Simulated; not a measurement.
Question: Isoelectronic series with 31 electrons, each ion in its NIST ground configuration. Calculated with a radial shooting solver on a logarithmic mesh with Libxc functionals: scalar-relativistic Kohn-Sham, SCAN, spin-polarised, spherical densities, finite nucleus; open shells are filled with parallel spins first (spin-orbit coupling, left out, can overturn this in heavy ions); meta-GGA in the generalised Kohn-Sham scheme; Fermi nuclear charge, rms radius of each element as measured or else 0.836 A^(1/3) + 0.57 fm. Total energies (hartree) and orbital eigenvalues (hartree):

ion,configuration,E (hartree),4p up,4s down
Pb51+,[Ar] 3d10 4s2 4p1,-18925.4778,-106.1868,-114.9164
At54+,[Ar] 3d10 4s2 4p1,-20584.4846,-118.0683,-128.1160
Ra57+,[Ar] 3d10 4s2 4p1,-22332.3168,-130.6213,-142.1827
Pa60+,[Ar] 3d10 4s2 4p1,-24174.0342,-143.8560,-157.1632
Pu63+,[Ar] 3d10 4s2 4p1,-26112.7060,-157.7841,-173.0957
Bk66+,[Ar] 3d10 4s2 4p1,-28155.9887,-172.4165,-190.0480

Estimate the row of Fm69+ ([Ar] 3d10 4s2 4p1).

Answer: E (hartree) -30307.5466; 4p up -187.7665; 4s down -208.0677.

Timing: 7 timed runs behind this took 0.44 to 2.6 s of wall time each (median 0.71 s), on one thread (processor not recorded).
